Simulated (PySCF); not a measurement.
A PySCF script (with the pyscf-properties extension) for the NMR shieldings of SMILES [BH2][GeH]1[CH2]C=C[CH2]1, C₄H₉BGe, on a GFN2-xTB geometry:

```python
import basis_set_exchange as bse
import numpy as np
from pyscf import gto, dft
from pyscf.prop import nmr

atoms = """
B     2.657876   -0.046479    0.005070
Ge    0.793222   -0.190569   -0.714904
C    -0.466770   -1.374988    0.299827
C    -1.637330   -0.497069    0.614021
C    -1.612570    0.784634    0.298093
C    -0.414256    1.372887   -0.379292
H     3.597795   -0.235036   -0.656370
H     2.815163    0.234165    1.126340
H     0.649228   -0.548749   -2.183121
H    -0.784350   -2.249932   -0.268915
H    -0.023663   -1.746287    1.226668
H    -2.485268   -0.949050    1.111297
H    -2.439675    1.445202    0.521538
H     0.052592    2.116517    0.270580
H    -0.706408    1.892743   -1.292744
"""
names = dict.fromkeys(["B", "Ge", "C", "H"], "pcSseg-1")
basis = {el: gto.basis.parse(bse.get_basis(n, elements=[el], fmt="nwchem")) for el, n in names.items()}
mol = gto.M(atom=atoms, basis=basis, charge=0, verbose=0)
mf = dft.RKS(mol, xc="PBE0")
mf.grids.level = 2
mf.grids.alignment = dft.numint.BLKSIZE   # the property module wants whole blocks of grid points
mf.conv_tol = 1e-9
mf.kernel()

calc = nmr.RKS(mf)   # GIAO
C = mf.mo_coeff
Co = C[:, mf.mo_occ > 0]
resp = mf.gen_response(singlet=True, hermi=2)
def vind(x):   # induced exchange potential for any number of trial vectors
    d = np.einsum("pi,xij,qj->xpq", C, 2 * x.reshape(-1, C.shape[1], Co.shape[1]), Co, optimize=True)
    return np.einsum("xpq,pi,qj->xij", resp(d - d.transpose(0, 2, 1)), C, Co, optimize=True).ravel()
mo1, _ = nmr.rhf.solve_mo1(calc, with_cphf=vind)
sigma = calc.kernel(mo1)
for i, s in enumerate(sigma):   # ppm
    w = np.linalg.eigvalsh((s + s.T) / 2)
    print("%2d %-2s iso %8.1f  s11 %8.1f  s22 %8.1f  s33 %8.1f" % (i, mol.atom_pure_symbol(i), w.mean(), *w))
```

Problem. What does it print?

Solution. 
```
 0 B  iso    -21.6  s11   -158.1  s22    -52.3  s33    145.6
 1 Ge iso   1488.5  s11   1429.3  s22   1512.2  s33   1524.1
 2 C  iso    162.1  s11    139.1  s22    157.9  s33    189.5
 3 C  iso     48.0  s11    -58.3  s22     67.6  s33    134.7
 4 C  iso     48.1  s11    -58.2  s22     67.7  s33    134.7
 5 C  iso    162.3  s11    139.5  s22    158.0  s33    189.4
 6 H  iso     20.5  s11      6.7  s22     27.3  s33     27.5
 7 H  iso     20.6  s11      5.4  s22     27.6  s33     28.6
 8 H  iso     27.3  s11     21.4  s22     21.4  s33     39.3
 9 H  iso     29.7  s11     24.2  s22     27.5  s33     37.3
10 H  iso     29.5  s11     24.6  s22     26.9  s33     37.0
11 H  iso     25.5  s11     23.1  s22     26.2  s33     27.3
12 H  iso     25.5  s11     23.1  s22     26.2  s33     27.3
13 H  iso     29.5  s11     24.6  s22     26.9  s33     37.0
14 H  iso     29.7  s11     24.3  s22     27.5  s33     37.3
```

These numbers come from an equivalent density-fitted implementation of the same equations, which agrees with the script to about 0.01 ppm for H and up to a few tenths of a ppm for heavy atoms, so last digits may differ.

Relativistic effects, spin–orbit coupling among them, are left out; they matter for Ge and for the light atoms bonded to it.

Size and cost of the density-fitted run: 171 basis functions, 29 s wall time on 1 thread of an Arm Neoverse V1, shared host; peak memory 0.77 GiB.
